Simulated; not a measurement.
Lr XLI, 63 electrons, occupied as [Kr] 4d10 4f14 5s2 5p1. Calculated with a radial shooting solver on a logarithmic mesh with Libxc functionals: scalar-relativistic Kohn-Sham, SCAN, spin-polarised, spherical densities, finite nucleus; open shells are filled with parallel spins first (spin-orbit coupling, left out, can overturn this in heavy ions); meta-GGA in the generalised Kohn-Sham scheme; Fermi nuclear charge, rms radius 5.95 fm (estimated from 0.836 A^(1/3) + 0.57 fm).

X-ray form factor f0, the Fourier transform of the density (f0(0) = 63):

| sin(theta)/lambda (1/angstrom) | f0 (electrons) |
|---|---|
| 0.05 | 62.923 |
| 0.1 | 62.694 |
| 0.15 | 62.315 |
| 0.2 | 61.791 |
| 0.25 | 61.129 |
| 0.3 | 60.335 |
| 0.4 | 58.391 |
| 0.5 | 56.046 |
| 0.6 | 53.394 |
| 0.8 | 47.555 |
| 1 | 41.577 |
| 1.25 | 34.670 |
| 1.5 | 28.856 |
| 2 | 20.772 |

The calculation behind this needed 0.25 s of wall time on one thread (processor not recorded).
